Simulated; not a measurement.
Results of a calculation; reference values are marked as such.
How relativity changes the ionisation of the thorium ion Th2+ ([Rn] 5f1 6d1) to Th3+ ([Rn] 5f1). Spin-unpolarised spherical Kohn-Sham, LDA (Slater exchange, Perdew-Wang correlation), point nucleus unless stated (finite: rms radius 5.7848 fm), a radial shooting solver on a logarithmic mesh with Libxc functionals. A level marked "c x" has the speed of light scaled by that factor and shares open shells by 2j + 1; other Dirac levels either fill j = l - 1/2 first or share by 2j + 1.

level,E(Th2+) (hartree),E(Th3+) (hartree),IE (eV),HOMO,<r> HOMO (bohr)
non-rel.,-24353.3814,-24352.6921,18.758,6d,2.744
scalar-rel.,-26433.5714,-26432.9196,17.735,5f,1.651
"scalar-rel., finite nucleus",-26419.4815,-26418.8297,17.737,5f,1.650
"Dirac, 2j+1 shares",-26522.3503,-26521.6998,17.701,5f7/2,1.683
"Dirac, low j first",-26522.3762,-26521.7132,18.040,5f5/2,1.641
"Dirac, 2j+1 shares, finite nucleus",-26508.0050,-26507.3544,17.703,5f7/2,1.682
"Dirac, c x 0.85",-27774.1514,-27773.5136,17.354,5f7/2,1.847
"Dirac, c x 1.25",-25610.6358,-25609.9719,18.065,6d5/2,2.846
"Dirac, c x 10",-24370.4565,-24369.7675,18.747,6d5/2,2.745

NIST Atomic Spectra Database: 18.32 eV (semi-empirical). The relativistic part of the total energy of Th2+ is -2155 hartree (Dirac, 2j+1 shares, finite nucleus), 8.8 % of the non-relativistic value. Spin polarisation and multiplet splitting of open shells are left out at every level.

Beside tabulated values, note that relativity, absent from the non-relativistic runs, is large for the heavy elements, and spin-unpolarised runs miss the spin-polarisation part of the exchange energy of open shells, and scalar-relativistic runs lack spin-orbit coupling.

Cost: 18 timed runs behind this needed 0.14 to 0.27 s of wall time each (median 0.23 s), on one thread (processor not recorded).
